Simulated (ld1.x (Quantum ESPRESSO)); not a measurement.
**Cutoff test, silver, ultrasoft**

silver, ultrasoft, made with ld1.x (Quantum ESPRESSO) 7.5 (PBE, scalar-relativistic). Core [Kr], reference 4d10 5s1 5p0. Waves: 5s (bound): rcut 1.95, rcutus 2.45 bohr; 5s channel at 1.85 Ry: rcut 1.95, rcutus 2.45 bohr; 5p (bound, empty): rcut 2.00, rcutus 2.75 bohr; 5p channel at 0.55 Ry: rcut 2.00, rcutus 2.75 bohr; 4d (bound): rcut 1.35, rcutus 1.65 bohr; 4d channel at 0.75 Ry: rcut 1.35, rcutus 1.65 bohr. Local part: all-electron potential smoothed inside 2.55 bohr (lloc = -1). Core correction: Bessel-smoothed model core inside 1.70 bohr. Augmentation charge: built from norm-conserving waves at rcut, not smoothed further.

The pseudo-atom Hamiltonian at the reference potential is diagonalised in spherical Bessel functions j_l(qr) that vanish at 20 bohr, with q² up to the cutoff. All-electron valence levels (Ry): 5s -0.3237, 5p -0.0541, 4d -0.5471.

Task: How do the lowest levels (Ry) of each channel move with the cutoff, and are there ghosts?

Result:

```tsv
cutoff (Ry)	s #1	s #2	p #1	p #2	d #1	d #2	f #1	f #2	Σ f·Δε (mRy)
8	-0.3237	0.0093	-0.0541	0.0556	0.0559	0.1250	0.1106	0.2366	6030.7
15	-0.3238	0.0093	-0.0541	0.0556	-0.1203	0.0649	0.1106	0.2366	4268.5
25	-0.3238	0.0093	-0.0541	0.0556	-0.4766	0.0621	0.1106	0.2366	704.8
45	-0.3238	0.0093	-0.0541	0.0556	-0.5464	0.0618	0.1106	0.2366	7.5
60	-0.3238	0.0093	-0.0541	0.0556	-0.5469	0.0618	0.1106	0.2366	2.1
90	-0.3238	0.0093	-0.0541	0.0556	-0.5471	0.0618	0.1106	0.2366	0.4
400	-0.3238	0.0093	-0.0541	0.0556	-0.5471	0.0618	0.1106	0.2366	0.0
```

Result: no extra level below or beside the all-electron valence levels (s, p, d, f tested); 10 mRy is reached at 40 Ry and 1 mRy at 70 Ry.

Its largest configuration-test error is -889 meV.

The calculation behind this needed 1.7 s of wall time on one thread (processor not recorded).
